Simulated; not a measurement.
Species: the bohrium ion Bh10+. Configuration: [Hg] 5f11 6p4 7s2 (not the ground configuration).

Method: Dirac Kohn-Sham, PBE, spin-unpolarised, spherical densities, finite nucleus; open shells fill j = l - 1/2 first; Fermi nuclear charge, rms radius 5.97 fm (estimated from 0.836 A^(1/3) + 0.57 fm); computed with a radial shooting solver on a logarithmic mesh with Libxc functionals.

Energy parts (hartree):
total: -41760.8262
kinetic: 56838.5268
electron-nucleus: -112460.4656
Hartree: 14494.4688
exchange-correlation: -633.3562

Orbitals (lengths in bohr, moments of r in powers of bohr; r(90%) holds 90 % of the orbital's charge):
orbital  occ.  eigenvalue (hartree)      <r>  r(90%)       <r^4>   <1/r>  small-component weight
1s1/2       2             -6226.294  0.01070  0.0202   8.338e-08   166.1                1.83e-01
2s1/2       2             -1242.621  0.04394  0.0706  0.00001033   43.79                4.47e-02
2p1/2       2             -1208.063  0.03454  0.0600   5.528e-06   44.11                4.52e-02
2p3/2       4             -899.7317  0.04705  0.0767  0.00001446   27.22                3.52e-02
3s1/2       2             -333.2304   0.1157   0.172   0.0003693   15.53                1.56e-02
3p1/2       2             -316.6145   0.1074   0.164   0.0003014   15.52                1.57e-02
3p3/2       4             -242.8517   0.1297   0.195   0.0006032   11.02                1.27e-02
3d3/2       4             -216.7996   0.1108   0.173   0.0003668   10.92                1.26e-02
3d5/2       6             -203.4852   0.1171   0.181   0.0004400   10.19                1.20e-02
4s1/2       2             -97.17869   0.2486   0.356    0.007013   6.640                6.01e-03
4p1/2       2             -89.19431   0.2445   0.355    0.006833   6.551                5.93e-03
4p3/2       4             -68.55982   0.2858   0.412     0.01247   5.017                4.79e-03
4d3/2       4             -56.07293   0.2779   0.410     0.01204   4.848                4.57e-03
4d5/2       6             -52.58210   0.2892   0.426     0.01399   4.587                4.32e-03
4f5/2       6             -36.15753   0.2693   0.411     0.01196   4.366                3.97e-03
4f7/2       8             -35.15030   0.2746   0.418     0.01283   4.268                3.87e-03
5s1/2       2             -28.67290   0.4961   0.698      0.1053   3.057                2.21e-03
5p1/2       2             -25.20306   0.5063   0.718      0.1169   2.952                2.11e-03
5p3/2       4             -19.47702   0.5880   0.832      0.2116   2.362                1.66e-03
5d3/2       4             -14.38542   0.6265   0.902      0.2880   2.161                1.44e-03
5d5/2       6             -13.54007   0.6513   0.938      0.3357   2.057                1.35e-03
5f5/2       6              -7.59232   0.7627    1.14      0.7235   1.696                9.59e-04
5f7/2       5              -7.41992   0.7774    1.16      0.7796   1.659                9.27e-04
6s1/2       2              -9.43366   0.9971    1.39       1.668   1.398                6.83e-04
6p1/2       2              -8.17421    1.056    1.48       2.129   1.306                6.11e-04
6p3/2       2              -6.82889    1.222    1.71       3.766   1.081                4.74e-04
6d3/2       0              -5.16098    1.407    1.99       6.766  0.9258                3.63e-04
6d5/2       0              -4.98919    1.454    2.05       7.684  0.8917                3.44e-04
7s1/2       2              -4.42052    1.866    2.57       19.61  0.7200                2.46e-04
7p1/2       0              -3.94709    1.994    2.75       25.72  0.6730                2.23e-04
7p3/2       0              -3.50839    2.223    3.06       39.63  0.5928                1.91e-04

The highest occupied level is 7s1/2 at -120.29 eV. The configuration is held as typed, so some empty levels lie below it. The density falls to 0.001 e/bohr^3 at r = 3.11 bohr.

The run behind this needed 0.26 s of wall time on one thread of Arm Neoverse N1. The host was shared, so the time is rough.
